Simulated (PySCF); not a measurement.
Isomers of C6H7NO, one GFN2-xTB conformer each. Single-point energies are computed at PBE0/pcSseg-1 (PySCF, gas phase, no added dispersion term), electronic only.

**Question.** Rank them by PBE0/pcSseg-1 energy, lowest first (kJ/mol).
A. `[N:1]#[C:2][C@@H:3]1[CH2:4][CH2:5][CH:6]=[CH:7][O:8]1` with C2–C3–C4–C5 -63°, C3–C4–C5–C6 -46°, C4–C5–C6–C7 18°, C6–C7–O8–C3 10°
B. `[CH:1]#[C:2][C@H:3]([C:4]#[N:5])[CH2:6][O:7][CH3:8]` with C2–C3–C6–O7 -169°, C3–C6–O7–C8 -176°
C. `[CH2:1]=[N:2][C:3]1=[CH:4][O:5][CH:6]=[CH:7][CH2:8]1` with C1–N2–C3–C4 42°
D. `[CH:1]#[C:2][C@H:3]1[CH2:4][CH2:5][NH:6][C:7]1=[O:8]` with C2–C3–C4–C5 88°, C3–C4–C5–N6 28°, C4–C5–N6–C7 -19°, C5–N6–C7–O8 -179°

**Answer.** A (0.0), D (13.7), C (72.7), B (196.8).

As drawn, the lowest has a C=C bond outside aromatic rings, which the highest lacks; the highest has a C≡C bond, which the lowest lacks. GFN2-xTB itself gives, in the same order: 19.7, 0.0, 36.1, 202.2. GFN2-xTB puts C#C[C@H]1CCNC1=O lowest instead; measured from each level's own lowest isomer, the values differ by up to 36.6 kJ/mol (C=NC1=COC=CC1: 36.1 against 72.7).

**Question.** Which frontier levels, dipoles and rotational constants go with these structures?

**Answer.** 
```json
{"SMILES": "N#C[C@@H]1CCC=CO1", "HOMO (eV, PBE0/pcSseg-1)": "-6.94", "LUMO (eV)": "0.21", "dipole (D)": "3.57", "A, B, C (MHz)": "3189, 2010, 1769"}
{"SMILES": "C#C[C@H]1CCNC1=O", "HOMO (eV, PBE0/pcSseg-1)": "-7.14", "LUMO (eV)": "0.46", "dipole (D)": "4.26", "A, B, C (MHz)": "2849, 2135, 1504"}
{"SMILES": "C=NC1=COC=CC1", "HOMO (eV, PBE0/pcSseg-1)": "-5.98", "LUMO (eV)": "-1.05", "dipole (D)": "0.83", "A, B, C (MHz)": "4901, 1612, 1237"}
{"SMILES": "C#C[C@H](C#N)COC", "HOMO (eV, PBE0/pcSseg-1)": "-8.01", "LUMO (eV)": "0.23", "dipole (D)": "4.54", "A, B, C (MHz)": "3058, 1335, 979.6"}
```

**Question.** As an exercise, what shares would exp(−E/RT) give at 500 K from these electronic energies alone (no entropy, no degeneracies)?

**Answer.** RT = 4.157 kJ/mol: N#C[C@@H]1CCC=CO1 96.4 %, C#C[C@H]1CCNC1=O 3.6 %, C=NC1=COC=CC1 under 0.1 %, C#C[C@H](C#N)COC under 0.1 %.

Timing: 4 timed runs behind this (PBE0/pcSseg-1 NMR shielding; inputs of 15 atoms) needed 14 to 27 s of wall time each, on one thread of various AMD EPYC, Arm Neoverse and Intel Xeon processors. The hosts were shared with other jobs, which can slow a run.
